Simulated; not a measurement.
Ds I, configuration [Rn] 5f14 6d9 7p1 (a chosen configuration; the ground configuration is not known).

All-electron calculation, Dirac Kohn-Sham, PBE, spin-unpolarised, spherical densities, point nucleus; open shells fill j = l - 1/2 first. Program: a radial shooting solver on a logarithmic mesh with Libxc functionals.

Energy parts (hartree):
total: -45194.4336
kinetic: 64582.0771
electron-nucleus: -125292.8906
Hartree: 16196.4729
exchange-correlation: -680.0931

Orbitals (lengths in bohr, moments of r in powers of bohr):
| orbital | occ. | eigenvalue (hartree) | <r> | <r^4> |
|---|---|---|---|---|
| 1s1/2 | 2 | -6743.116 | 0.01008 | 6.850e-08 |
| 2s1/2 | 2 | -1357.972 | 0.04145 | 8.340e-06 |
| 2p1/2 | 2 | -1314.284 | 0.03247 | 4.460e-06 |
| 2p3/2 | 4 | -952.9163 | 0.04557 | 0.00001275 |
| 3s1/2 | 2 | -361.4546 | 0.1098 | 0.0003011 |
| 3p1/2 | 2 | -342.1449 | 0.1020 | 0.0002469 |
| 3p3/2 | 4 | -255.0920 | 0.1253 | 0.0005263 |
| 3d3/2 | 4 | -227.8384 | 0.1069 | 0.0003178 |
| 3d5/2 | 6 | -212.7125 | 0.1133 | 0.0003855 |
| 4s1/2 | 2 | -101.9153 | 0.2359 | 0.005695 |
| 4p1/2 | 2 | -92.89868 | 0.2322 | 0.005568 |
| 4p3/2 | 4 | -68.28792 | 0.2751 | 0.01069 |
| 4d3/2 | 4 | -55.11394 | 0.2667 | 0.01021 |
| 4d5/2 | 6 | -51.08715 | 0.2782 | 0.01195 |
| 4f5/2 | 6 | -33.77697 | 0.2577 | 0.009964 |
| 4f7/2 | 8 | -32.60188 | 0.2631 | 0.01073 |
| 5s1/2 | 2 | -25.75795 | 0.4690 | 0.08425 |
| 5p1/2 | 2 | -21.85601 | 0.4788 | 0.09373 |
| 5p3/2 | 4 | -14.93045 | 0.5641 | 0.1800 |
| 5d3/2 | 4 | -9.48933 | 0.5998 | 0.2445 |
| 5d5/2 | 6 | -8.50495 | 0.6258 | 0.2900 |
| 5f5/2 | 6 | -2.16394 | 0.7452 | 0.7254 |
| 5f7/2 | 8 | -1.96738 | 0.7639 | 0.8085 |
| 6s1/2 | 2 | -4.38990 | 0.9743 | 1.581 |
| 6p1/2 | 2 | -3.05353 | 1.051 | 2.221 |
| 6p3/2 | 4 | -1.70538 | 1.299 | 5.324 |
| 6d3/2 | 4 | -0.30604 | 1.822 | 28.38 |
| 6d5/2 | 5 | -0.21620 | 2.002 | 44.75 |
| 7p1/2 | 1 | -0.10931 | 3.536 | 395.2 |
| 7p3/2 | 0 | -0.04046 | 5.234 | 2030 |

The highest occupied level is 7p1/2 at -2.974 eV. The density falls to 0.001 e/bohr^3 at r = 4.63 bohr. Summed over all electrons, <r^2> = 85.26 bohr^2, which gives a Langevin (diamagnetic) susceptibility term of -67.5 x 10^-6 cm^3/mol.

The calculation behind this took 0.21 s on one thread (processor not recorded).
